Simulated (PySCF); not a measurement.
Predicted microwave data (PBE0-D3(BJ)/def2-SVP geometry optimisation, gas phase in PySCF) for one isomer of C5H9ClSi2:

- Rotational constants: A = 1631, B = 573.0, C = 429.5 MHz
- Dipole components: |μa| = 2.79 D, |μb| = 1.41 D, |μc| = 0.01 D
- Inertial defect: -15.18 u·Å²
- κ: -0.76

**Question.** Which structure is it? (One computed conformer of each.)
A. `[CH:1]#[C:2][C@@H:3]1[SiH2:4][CH2:5][Si@H:6]1[CH2:7][Cl:8]` with C5–Si6–C7–Cl8 -64°
B. `[CH3:1][C:2]#[C:3][SiH2:4]/[C:5]([Cl:6])=[CH:7]/[SiH3:8]` with C3–Si4–C5–Cl6 -179°
C. `[SiH3:1][C:2]#[C:3][Si@H:4]([Cl:5])[CH:6]1[CH2:7][CH2:8]1` with C3–Si4–C6–C7 -159°

**Answer.** B. It is CC#C[SiH2]/C(Cl)=C/[SiH3], an asymmetric top. The candidates at the same level (rigid rotor, commonest isotopes):

```csv
SMILES,A (MHz),B (MHz),C (MHz),μa (D),μb (D),μc (D),Δ (u·Å²),point group,rotor
[SiH3]C#C[Si@H](Cl)C1CC1,1613,540.1,420.8,0.13,2.04,0.18,-47.89,C1,asymmetric top
C#C[C@@H]1[SiH2]C[Si@H]1CCl,2158,652.3,547.2,0.11,0.46,0.83,-85.36,C1,asymmetric top
CC#C[SiH2]/C(Cl)=C/[SiH3],1631,573.0,429.5,2.79,1.41,0.01,-15.18,–,asymmetric top
```

`C#C[C@@H]1[SiH2]C[Si@H]1CCl` has A 32 % too high; `[SiH3]C#C[Si@H](Cl)C1CC1` has B 6 % too low. No structure here is proved a minimum.

Run times: 3 timed runs behind this (PBE0-D3(BJ)/def2-SVP geometry optimisation; inputs of 17 atoms) took 1.9 to 3 min of wall time each, on one thread of Arm Neoverse N1 or Arm Neoverse V2. The hosts were shared with other jobs, which can slow a run.
